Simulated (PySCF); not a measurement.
A geometry optimisation, step by step.

Species: C₂H₆B₂F₂.
SMILES with atom numbers: `[CH3:1][BH:2][CH2:3][B:4]([F:5])[F:6]` (hydrogens: H7, H8, H9 on C1; H10 on B2; H11, H12 on C3)

Computed by this run: PBE0-D3(BJ)/def2-SVP geometry optimisation, gas phase (PySCF 2.14.0); density fitting, grid level 1; the optimiser is geomeTRIC in internal coordinates, started from a GFN2-xTB structure with every atom displaced at random (about 0.01 Å). The frame can shift and turn from step to step; on so coarse a grid that alone can change the energy by a few meV, and forces under 0.02 eV/Å are noise.

Step 0: E = -8945.4352 eV, largest atomic force 2.215 eV/Å
```
atom  x, y, z in Å  |  force x, y, z in eV/Å
C1      1.632   -0.274    0.589   -1.681   1.442  -0.004
B2      0.612   -0.178   -0.626   -0.114   0.899   1.704
C3     -0.714    0.707   -0.525    1.380  -0.226   0.784
B4     -1.794   -0.185    0.088   -1.600  -0.779  -0.195
F5     -1.991   -0.367    1.381    0.507   0.242   0.352
F6     -2.691   -0.869   -0.641    0.592   0.318  -0.132
H7      2.395    0.506    0.447    0.133   0.171  -0.135
H8      2.149   -1.195    0.650    0.776  -1.411   0.087
H9      1.143   -0.036    1.565    0.245  -0.163  -0.373
H10     0.832   -0.761   -1.606    0.198  -0.648  -1.175
H11    -0.534    1.552    0.157    0.022  -0.051   0.149
H12    -0.998    1.073   -1.487   -0.459   0.207  -1.063
```

Step 1: E = -8945.5544 eV, largest atomic force 1.080 eV/Å
```
atom  x, y, z in Å  |  force x, y, z in eV/Å
C1      1.552   -0.151    0.668    0.237  -0.317   0.040
B2      0.609   -0.072   -0.570   -0.102  -0.120  -0.171
C3     -0.750    0.715   -0.541   -0.276   0.183  -0.218
B4     -1.774   -0.335    0.000    1.072   0.010   0.127
F5     -1.866   -0.520    1.308   -0.442  -0.035   0.030
F6     -2.372   -1.203   -0.786   -0.417  -0.061  -0.070
H7      2.313    0.645    0.540    0.003   0.005  -0.028
H8      2.123   -1.102    0.727   -0.148   0.280  -0.027
H9      1.056    0.038    1.631   -0.036   0.046   0.042
H10     0.894   -0.660   -1.599    0.057   0.084   0.098
H11    -0.699    1.555    0.167   -0.016   0.010   0.074
H12    -1.054    1.056   -1.547    0.069  -0.085   0.101
```

Step 2: E = -8945.5669 eV, largest atomic force 0.808 eV/Å
```
atom  x, y, z in Å  |  force x, y, z in eV/Å
C1      1.598   -0.137    0.668    0.025  -0.117   0.034
B2      0.633   -0.091   -0.558    0.009   0.109  -0.081
C3     -0.735    0.681   -0.523    0.281  -0.137   0.294
B4     -1.760   -0.370    0.010   -0.694   0.366  -0.190
F5     -2.090   -0.543    1.281    0.439   0.122   0.084
F6     -2.457   -1.111   -0.832    0.044  -0.274  -0.212
H7      2.338    0.673    0.509   -0.019   0.012  -0.034
H8      2.188   -1.066    0.728   -0.022   0.043   0.003
H9      1.114    0.061    1.637    0.012   0.029  -0.001
H10     0.932   -0.668   -1.584    0.019   0.002   0.023
H11    -0.695    1.520    0.190    0.000  -0.041   0.037
H12    -1.034    1.017   -1.527   -0.093  -0.114   0.044
```

Step 3: E = -8945.6004 eV, largest atomic force 0.311 eV/Å
```
atom  x, y, z in Å  |  force x, y, z in eV/Å
C1      1.589   -0.142    0.665    0.002  -0.058   0.016
B2      0.631   -0.092   -0.566   -0.027   0.072  -0.007
C3     -0.737    0.680   -0.522    0.117  -0.110   0.004
B4     -1.774   -0.362   -0.002   -0.203   0.235  -0.017
F5     -2.014   -0.507    1.292    0.072  -0.103  -0.037
F6     -2.470   -1.137   -0.817    0.074  -0.009   0.082
H7      2.326    0.671    0.507   -0.006   0.011  -0.025
H8      2.180   -1.068    0.726    0.001   0.003   0.005
H9      1.102    0.056    1.632    0.005   0.016  -0.014
H10     0.935   -0.661   -1.594    0.011   0.003   0.008
H11    -0.694    1.511    0.200   -0.026  -0.042   0.011
H12    -1.044    1.019   -1.522   -0.020  -0.019  -0.025
```

Step 4: E = -8945.6023 eV, largest atomic force 0.241 eV/Å
```
atom  x, y, z in Å  |  force x, y, z in eV/Å
C1      1.582   -0.144    0.655    0.017  -0.034  -0.002
B2      0.624   -0.094   -0.576   -0.017  -0.008   0.058
C3     -0.738    0.684   -0.522   -0.086   0.009  -0.035
B4     -1.781   -0.341    0.011    0.184  -0.156   0.000
F5     -1.960   -0.537    1.308   -0.045   0.071   0.010
F6     -2.472   -1.131   -0.793   -0.091   0.059  -0.013
H7      2.322    0.665    0.488    0.008   0.001  -0.015
H8      2.170   -1.072    0.726    0.002   0.002   0.000
H9      1.096    0.068    1.619    0.004   0.003  -0.005
H10     0.925   -0.668   -1.602    0.007   0.017  -0.001
H11    -0.683    1.510    0.203    0.008   0.029   0.002
H12    -1.054    1.026   -1.519    0.008   0.006   0.002
```

Step 5: E = -8945.6058 eV, largest atomic force 0.045 eV/Å
```
atom  x, y, z in Å  |  force x, y, z in eV/Å
C1      1.593   -0.149    0.654   -0.031   0.002   0.011
B2      0.624   -0.095   -0.569    0.011  -0.010  -0.011
C3     -0.740    0.680   -0.522   -0.002  -0.015   0.001
B4     -1.786   -0.343    0.012    0.029  -0.028   0.006
F5     -1.978   -0.521    1.309   -0.001   0.005   0.004
F6     -2.496   -1.116   -0.791   -0.019   0.036   0.018
H7      2.330    0.662    0.480    0.001  -0.001  -0.015
H8      2.182   -1.076    0.717   -0.005  -0.004  -0.006
H9      1.116    0.062    1.623    0.008   0.005   0.003
H10     0.925   -0.665   -1.597    0.005   0.001  -0.013
H11    -0.688    1.508    0.203   -0.009   0.015   0.002
H12    -1.054    1.020   -1.519    0.014  -0.004   0.000
```

Step 6: E = -8945.6062 eV, largest atomic force 0.103 eV/Å
```
atom  x, y, z in Å  |  force x, y, z in eV/Å
C1      1.591   -0.155    0.644    0.014  -0.025  -0.005
B2      0.626   -0.106   -0.581   -0.004   0.039   0.043
C3     -0.734    0.675   -0.519    0.013  -0.026  -0.056
B4     -1.782   -0.338    0.025   -0.071   0.073   0.011
F5     -1.959   -0.514    1.324    0.011  -0.039   0.004
F6     -2.533   -1.082   -0.769    0.041  -0.002   0.030
H7      2.327    0.656    0.465    0.003  -0.006  -0.010
H8      2.180   -1.081    0.712    0.008  -0.009   0.005
H9      1.113    0.062    1.612    0.001  -0.001  -0.010
H10     0.926   -0.672   -1.611   -0.006   0.001   0.001
H11    -0.670    1.501    0.208   -0.005  -0.003  -0.010
H12    -1.055    1.021   -1.512   -0.005  -0.003  -0.004
```

Step 7: E = -8945.6072 eV, largest atomic force 0.050 eV/Å
```
atom  x, y, z in Å  |  force x, y, z in eV/Å
C1      1.597   -0.163    0.638   -0.017   0.008   0.007
B2      0.621   -0.105   -0.578    0.009  -0.007  -0.008
C3     -0.737    0.678   -0.520    0.012  -0.001  -0.007
B4     -1.787   -0.327    0.036   -0.034   0.033   0.017
F5     -1.950   -0.505    1.337    0.003  -0.014   0.011
F6     -2.547   -1.071   -0.749    0.021  -0.004   0.006
H7      2.336    0.642    0.450    0.004  -0.007  -0.005
H8      2.181   -1.093    0.699   -0.002  -0.006  -0.003
H9      1.131    0.057    1.610    0.005   0.000  -0.001
H10     0.916   -0.672   -1.610   -0.003  -0.002  -0.007
H11    -0.671    1.508    0.202   -0.001   0.005  -0.009
H12    -1.060    1.018   -1.514    0.003  -0.005   0.001
```

Step 8: E = -8945.6072 eV, largest atomic force 0.033 eV/Å
```
atom  x, y, z in Å  |  force x, y, z in eV/Å
C1      1.598   -0.175    0.627   -0.012   0.015   0.006
B2      0.616   -0.108   -0.582    0.002  -0.025  -0.022
C3     -0.737    0.683   -0.520   -0.001   0.017   0.027
B4     -1.788   -0.311    0.054    0.000  -0.007   0.010
F5     -1.936   -0.488    1.358    0.002   0.018   0.003
F6     -2.557   -1.056   -0.720   -0.001  -0.008  -0.014
H7      2.345    0.622    0.431    0.006  -0.009   0.000
H8      2.173   -1.112    0.685   -0.006  -0.003  -0.002
H9      1.143    0.051    1.603    0.003   0.001   0.001
H10     0.902   -0.676   -1.616    0.000   0.001  -0.002
H11    -0.663    1.520    0.193    0.011   0.004  -0.009
H12    -1.066    1.017   -1.515   -0.004  -0.004   0.002
```

Step 9: E = -8945.6071 eV, largest atomic force 0.027 eV/Å
```
atom  x, y, z in Å  |  force x, y, z in eV/Å
C1      1.597   -0.180    0.624   -0.003   0.007   0.000
B2      0.614   -0.110   -0.585   -0.003  -0.016  -0.014
C3     -0.736    0.687   -0.520   -0.005   0.015   0.022
B4     -1.787   -0.304    0.061    0.009  -0.011   0.005
F5     -1.932   -0.478    1.365   -0.002   0.020  -0.002
F6     -2.556   -1.051   -0.710   -0.005  -0.005  -0.008
H7      2.350    0.611    0.425    0.005  -0.008   0.000
H8      2.166   -1.120    0.682   -0.005  -0.003   0.001
H9      1.145    0.050    1.600    0.001   0.002   0.000
H10     0.895   -0.680   -1.619    0.001   0.001   0.001
H11    -0.656    1.526    0.190    0.012   0.001  -0.005
H12    -1.067    1.018   -1.515   -0.006  -0.003   0.001
```

Q: Summarise the path.

A: The energy falls by 16.59 kJ/mol from step 0 to step 9; nine tenths of that is first reached at step 3. It never rises by more than 0.2 meV. The largest force goes from 2.215 to 0.027 eV/Å. Among the bonds B2–H10 changes most, from 1.161 to 1.214 Å; the atoms move by 0.049 Å rms after alignment.

Q: Follow the three bonds and two angles with the largest change from start to end.

A: 
```csv
step,E above end (kJ/mol),largest force (eV/Å),B2–H10 (Å),C1–H8 (Å),C3–H12 (Å),F5–B4–F6 (°),C3–B4–F5 (°)
0,16.59,2.215,1.161,1.058,1.068,111.2,125.3
1,5.09,1.080,1.219,1.110,1.104,117.8,118.8
2,3.88,0.808,1.215,1.102,1.100,114.0,125.3
3,0.65,0.311,1.214,1.101,1.099,116.3,121.3
4,0.46,0.241,1.214,1.100,1.100,115.9,121.6
5,0.13,0.045,1.213,1.100,1.100,116.0,121.4
6,0.09,0.103,1.214,1.100,1.099,116.1,121.3
7,0.00,0.050,1.214,1.100,1.100,116.0,121.4
8,0.00,0.033,1.214,1.100,1.099,115.9,121.7
9,0.00,0.027,1.214,1.100,1.099,115.9,121.7
```

The cost below is that of the whole optimisation. On one thread, Arm Neoverse V2 (aarch64), shared host, this took 41 s wall and 0.47 GiB of memory at its peak.
